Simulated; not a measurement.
System: C$_{3}$H$_{2}$F$_{2}$, charge 0, singlet. C3H2F2 (1,3-difluoropropa-1,2-diene, SMILES FC=C=CF).
B3LYP-D3(BJ)/def2-TZVP minimum from the program:
```xyz
7

F      2.0983     0.6173    -0.5035
C      1.3080    -0.2150     0.2049
C      0.0279    -0.2993     0.0107
C     -1.2446    -0.4664    -0.1806
F     -2.1794     0.2539     0.4724
H      1.8690    -0.7808     0.9383
H     -1.6868    -1.1763    -0.8685
```

Atomisation energy term by term, kcal/mol (programs: the program). UHF or UKS for unpaired electrons; spin-orbit terms are left out. Cores are frozen in correlated methods. Rows without X2C or -DK are non-relativistic. CBS(X,Y): correlation extrapolated as X^-3, Hartree-Fock from the larger set. A bracket is a step between two methods taken in the basis named. 'core' is core correlation in cc-pwCVTZ, 'X2C' scalar relativity in cc-pVTZ-DK, both at CCSD(T). Where a partner has so few electrons that a lower coupled-cluster level is exact, that level stands in. The restricted determinant of C3H2F2 (FC=C=CF, singlet) is unstable towards broken spin symmetry in at least one set run.

| term | basis | kcal/mol |
|---|---|---|
| Hartree-Fock | cc-pVQZ | 490.89 |
| CCSD correlation | CBS(cc-pVTZ,cc-pVQZ) | 199.73 |
| (T) | CBS(cc-pVTZ,cc-pVQZ) | 18.63 |
| CCSDT(Q) - CCSD(T) | cc-pVDZ | 1.17 |
| core correlation | cc-pwCVTZ | 3.59 |
| scalar relativity | X2C, cc-pVTZ-DK | -0.82 |
| minus zero-point energy | B3LYP-D3(BJ)/def2-TZVP, harmonic | -26.06 |
| sum: D0 |  | 687.1 |
